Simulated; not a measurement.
Initial-state core-level shifts of the neptunium ion Np+ when its valence configuration changes from [Rn] 5f4 6d1 7s1. All-electron calculation, scalar-relativistic Kohn-Sham, LDA (Slater exchange, Perdew-Wang correlation), spin-unpolarised, spherical densities, finite nucleus; Fermi nuclear charge, rms radius 5.7436 fm. Program: a radial shooting solver on a logarithmic mesh with Libxc functionals. Shifts are changes of the shell-averaged eigenvalues in eV (positive: less bound); the change of the density at the nucleus, which sets a Mossbauer isomer shift, is in e/bohr^3, on a base of 7.433e+06.

valence                   3s       5d       6s       6p  density at nucleus
5f4 6d2               +1.187   +1.211   +1.244   +1.157              -204.1
5f4 6d1 7p1           -1.373   -1.377   -1.388   -1.353              -201.4
5f4 7s1 7p1           -2.726   -2.743   -2.766   -2.618               +27.2
5f3.5 6d0.5 7s1 7p1   -5.326   -5.068   -4.317   -3.790               +83.0
5f5 7s1               +4.510   +4.132   +2.880   +2.213               -92.7
5f4 7s2               -1.326   -1.343   -1.364   -1.260              +229.2
5f3 6d2 7s1           -5.167   -4.597   -3.042   -2.286              +109.9
5f2 7s1 7p3          -20.159  -18.626  -14.911  -12.721              +357.2
5f1.5 6d0.5 7s1 7p3  -23.327  -21.291  -16.541  -13.927              +427.1

Time and hardware: 10 timed runs behind this took 0.16 to 0.18 s of wall time each (median 0.17 s), on one thread (processor not recorded).
